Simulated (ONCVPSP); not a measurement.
# Before and after: ONCV potential for californium (Cf)

| Quantity | Value |
| --- | --- |
| Element | californium (Cf) |
| Generator | ONCVPSP 4.0.1 |
| Type | optimised norm-conserving Vanderbilt (ONCV) |
| Functional | PBEsol |
| Relativity | scalar-relativistic |
| Frozen core | [Xe] 4f14 5d10 |
| Valence charge | 20 |
| Reference configuration | 5f10 6s2 6p6 7s1 7p1 |
| Partial waves | 6s+7s: rc 2.15 bohr, ncon 3, nbas 6, qcut 4.8 1/bohr, 3 projectors, debl 1.3 Ha; 6p+7p: rc 2.40 bohr, ncon 3, nbas 6, qcut 5.5 1/bohr, 2 projectors; d scattering state at 0.32 Ha: rc 2.40 bohr, ncon 4, nbas 7, qcut 3.9 1/bohr, 3 projectors, debl 3 Ha; 5f: rc 1.15 bohr, ncon 4, nbas 9, qcut 10.6 1/bohr, local |
| Local potential | the f channel |
| Core correction | none |

In the d channel the program set the typed energies aside and used 0.050, 3.050, 6.050 Ha.

Change: s: qcut 6.6; p: qcut 7.6; d: qcut 5.4; f: qcut 14.6.

Cutoffs: the cutoffs (Ha) at which the residual kinetic energy of the hardest occupied pseudo-wave falls to 1 and 0.1 mHa per electron; they do not see the model core or the augmentation charge, which bear on the density cutoff. Errors are all-electron minus pseudo energies relative to the spin-unpolarised reference configuration.

Problem. Predict the effect on cutoff, ghosts and configuration errors.

Solution. The potential gets softer (102 Ha and 253 Ha → 78 Ha and 89 Ha); both files keep a bound ghost (p, s); of the 4 tests that both files solve, the error grows in 0 and shrinks in 1 by more than 15 % and 0.3 meV (median size 6.4 → 6.7 meV).

```tsv
quantity	base	changed
cutoff, loose	102 Ha	78 Ha
cutoff, tight	253 Ha	89 Ha
loose cutoff by channel	s 8.3 Ha, p 5.8 Ha, f 102 Ha	s 14 Ha, p 13 Ha, f 78 Ha
bound ghosts	s, p	s, p
GHOST(+) flags under 300 eV	d at 203.1 eV, s at 251.8 eV	d at 153.1 eV
error for 5f10 6s2 6p6 7s2 7p0, meV [ΔE -3.29 eV]	+2.8	+2.8
error for 5f10 6s2 6p6 7s1 7p0, meV [ΔE 3.32 eV]	-2.3	-2.3
error for 5f10 6s2 6p6 7s0 7p0, meV [ΔE 15.56 eV]	-9.9	-11
error for 5f9 6s2 6p6 6d1 7s1 7p0, meV [ΔE 9.06 eV]	+36	+19
s: phases at 2.19 bohr within 0.05 rad from the reference energy up to (Ha; the scan ends near 5)	to the end of the scan	to the end of the scan
p: phases at 2.44 bohr within 0.05 rad from the reference energy up to (Ha; the scan ends near 5)	to the end of the scan	to the end of the scan
d: phases at 2.44 bohr within 0.05 rad from the reference energy up to (Ha; the scan ends near 5)	to the end of the scan	to the end of the scan
f: phases at 1.17 bohr within 0.05 rad from the reference energy up to (Ha; the scan ends near 5)	to the end of the scan	to the end of the scan
```

 A true bound ghost makes a file unfit for plane-wave use even where its test errors are small: the radial tests pick states by their node count and pass the ghost by.

Time and hardware: of two timed runs behind this, the shorter needed 6.5 s of wall time and the longer 7.1 s, on one thread (processor not recorded).
